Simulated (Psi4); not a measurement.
cyclotrisilazane (H$_{9}$N$_{3}$Si$_{3}$), singlet, geometry from GFN2-xTB; HF/STO-3G (Psi4).

Starting point, a job that works:

Psi4 was given this input:
```
memory 2 GB

molecule mol {
0 1
Si    1.680548   -0.424967   -0.525960
N     0.502902   -1.528326    0.083771
Si   -1.175621   -1.310262    0.417014
N    -1.460436    0.384865    0.562605
Si   -0.548396    1.723693   -0.030265
N     1.060958    1.171053   -0.314183
H     1.940001   -0.689110   -1.953842
H     2.911939   -0.563009    0.264480
H     0.816665   -2.482004    0.137400
H    -1.992763   -1.882461   -0.669625
H    -1.490307   -1.949024    1.702318
H    -2.367973    0.625472    0.922028
H    -0.516099    2.763327    1.007603
H    -1.139888    2.242990   -1.277816
H     1.723030    1.902186   -0.508936
}

set {
  basis sto-3g
  reference rhf
}

energy('scf')
print_variables()
```

It converges to -1023.42100 Eh.

Edit:
```diff
 0 1
-Si    1.680548   -0.424967   -0.525960
-N     0.502902   -1.528326    0.083771
-Si   -1.175621   -1.310262    0.417014
-N    -1.460436    0.384865    0.562605
-Si   -0.548396    1.723693   -0.030265
-N     1.060958    1.171053   -0.314183
-H     1.940001   -0.689110   -1.953842
-H     2.911939   -0.563009    0.264480
-H     0.816665   -2.482004    0.137400
-H    -1.992763   -1.882461   -0.669625
-H    -1.490307   -1.949024    1.702318
-H    -2.367973    0.625472    0.922028
-H    -0.516099    2.763327    1.007603
-H    -1.139888    2.242990   -1.277816
-H     1.723030    1.902186   -0.508936
+Si    1.68054828   -0.42496743   -0.52596035
+N     0.50290150   -1.52832577    0.08377091
+Si   -1.17562112   -1.31026230    0.41701362
+N    -1.46043566    0.38486470    0.56260467
+Si   -0.54839632    1.72369318   -0.03026477
+N     1.06095760    1.17105307   -0.31418280
+H     1.94000099   -0.68910961   -1.95384163
+H     2.91193934   -0.56300900    0.26448031
+H     0.81666462   -2.48200359    0.13740011
+H    -1.99276343   -1.88246088   -0.66962470
+H    -1.27002683   -1.50189091    0.80260488
+H    -2.36797339    0.62547217    0.92202770
+H    -0.51609892    2.76332656    1.00760337
+H    -1.13988836    2.24298984   -1.27781588
+H     1.72303017    1.90218647   -0.50893551
 }
```

Question: Predict the outcome of the edited job.

Answer: Atom 11 was placed far too close to atom 3. The run ends without an error, but with the wrong result: -1020.46180 Eh against -1023.42100 Eh for the correct input (2.96 Eh). Signs: nuclear repulsion 487.52 Eh in place of 473.52 Eh.

Edit:
```diff
-}
```

Question: What happens when this is run?

Answer: The molecule block isn't closed. The program stops before any SCF cycle: `SyntaxError: '{' was never closed`.

Edit:
```diff
-energy('scf')
+Energy('scf')
 print_variables()
```

Question: Predict the outcome of the edited job.

Answer: The driver's name is misspelt. The program stops before any SCF cycle: `NameError: name 'Energy' is not defined`.

Edit:
```diff
 0 1
-Si    1.680548   -0.424967   -0.525960
-N     0.502902   -1.528326    0.083771
-Si   -1.175621   -1.310262    0.417014
-N    -1.460436    0.384865    0.562605
-Si   -0.548396    1.723693   -0.030265
-N     1.060958    1.171053   -0.314183
-H     1.940001   -0.689110   -1.953842
-H     2.911939   -0.563009    0.264480
-H     0.816665   -2.482004    0.137400
-H    -1.992763   -1.882461   -0.669625
-H    -1.490307   -1.949024    1.702318
-H    -2.367973    0.625472    0.922028
-H    -0.516099    2.763327    1.007603
-H    -1.139888    2.242990   -1.277816
-H     1.723030    1.902186   -0.508936
+Si    1.68054828   -0.42496743
+N     0.50290150   -1.52832577    0.08377091
+Si   -1.17562112   -1.31026230    0.41701362
+N    -1.46043566    0.38486470    0.56260467
+Si   -0.54839632    1.72369318   -0.03026477
+N     1.06095760    1.17105307   -0.31418280
+H     1.94000099   -0.68910961   -1.95384163
+H     2.91193934   -0.56300900    0.26448031
+H     0.81666462   -2.48200359    0.13740011
+H    -1.99276343   -1.88246088   -0.66962470
+H    -1.49030681   -1.94902435    1.70231783
+H    -2.36797339    0.62547217    0.92202770
+H    -0.51609892    2.76332656    1.00760337
+H    -1.13988836    2.24298984   -1.27781588
+H     1.72303017    1.90218647   -0.50893551
 }
```

Question: What happens when this is run?

Answer: The z coordinate of atom 1 was lost. The program stops before any SCF cycle: `qcelemental.exceptions.MoleculeFormatError: Unprocessable Molecule remnants under [psi4, xyz, xyz+, psi4+]:`.
